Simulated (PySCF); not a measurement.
Isomers of C8H12, one GFN2-xTB conformer each. Single-point energies are computed at PBE0/pcSseg-1 (PySCF, gas phase, no added dispersion term), electronic only.

```
             SMILES  GFN2-xTB relative energy (kcal/mol)
  C=C(C)/C=C\C(=C)C                                  6.9
C=C[C@@]1(C)CC12CC2                                  5.1
  C=C(C)C(=C)/C=C\C                                  6.1
     C=CC(=C)C1CCC1                                  0.0
```

Conformers: `[CH2:1]=[C:2]([CH3:3])/[CH:4]=[CH:5]\[C:6](=[CH2:7])[CH3:8]` with C1–C2–C4–C5 -131°, C4–C5–C6–C7 -133°; `[CH2:1]=[CH:2][C@@:3]1([CH3:4])[CH2:5][C:6]12[CH2:7][CH2:8]2` with C1–C2–C3–C4 -1°; `[CH2:1]=[C:2]([CH3:3])[C:4](=[CH2:5])/[CH:6]=[CH:7]\[CH3:8]` with C1–C2–C4–C5 148°, C2–C4–C6–C7 -49°; `[CH2:1]=[CH:2][C:3](=[CH2:4])[CH:5]1[CH2:6][CH2:7][CH2:8]1` with C1–C2–C3–C4 -168°, C2–C3–C5–C6 59°, C3–C5–C6–C7 137°, C5–C6–C7–C8 -14°, C6–C7–C8–C5 14°, C3–C5–C8–C7 -135°.

Task: What does PBE0/pcSseg-1 give for the same structures?

Result: 
```json
{"SMILES": "C=C(C)C(=C)/C=C\\C", "PBE0/pcSseg-1 E (Eh)": "-311.58563", "PBE0/pcSseg-1 (kcal/mol)": "0.0", "GFN2-xTB (kcal/mol)": "6.1", "point group": "C1"}
{"SMILES": "C=C(C)/C=C\\C(=C)C", "PBE0/pcSseg-1 E (Eh)": "-311.58358", "PBE0/pcSseg-1 (kcal/mol)": "1.3", "GFN2-xTB (kcal/mol)": "6.9", "point group": "–"}
{"SMILES": "C=CC(=C)C1CCC1", "PBE0/pcSseg-1 E (Eh)": "-311.58138", "PBE0/pcSseg-1 (kcal/mol)": "2.7", "GFN2-xTB (kcal/mol)": "0.0", "point group": "C1"}
{"SMILES": "C=C[C@@]1(C)CC12CC2", "PBE0/pcSseg-1 E (Eh)": "-311.56717", "PBE0/pcSseg-1 (kcal/mol)": "11.6", "GFN2-xTB (kcal/mol)": "5.1", "point group": "C1"}
```

GFN2-xTB puts C=CC(=C)C1CCC1 lowest instead; measured from each level's own lowest isomer, the values differ by up to 6.5 kcal/mol (C=C[C@@]1(C)CC12CC2: 5.1 against 11.6). As drawn, the highest has a three-membered ring and a quaternary carbon, which the lowest lacks. Neighbours under 2.5 kcal/mol apart (C=C(C)C(=C)/C=C\C and C=C(C)/C=C\C(=C)C; C=C(C)/C=C\C(=C)C and C=CC(=C)C1CCC1) can change places with a better method, another conformer or zero-point energy.

Task: Which frontier levels, dipoles and rotational constants go with these structures?

Result: 
```
             SMILES  HOMO (eV, PBE0/pcSseg-1)  LUMO (eV)  dipole (D)     A, B, C (MHz)
  C=C(C)C(=C)/C=C\C                     -6.37      -0.78        0.54  2677, 1709, 1310
  C=C(C)/C=C\C(=C)C                     -6.64      -0.86        0.16  3468, 1314, 1268
     C=CC(=C)C1CCC1                     -6.69      -0.67        0.31  3340, 1619, 1177
C=C[C@@]1(C)CC12CC2                     -6.82       0.48        0.55  3443, 1533, 1370
```

Cost: 4 timed runs behind this (PBE0/pcSseg-1 NMR shielding; inputs of 20 atoms) needed 28 s to 2.3 min of wall time each, on one thread of Intel Xeon at 2.7 GHz (where recorded). Some hosts were shared with other jobs.
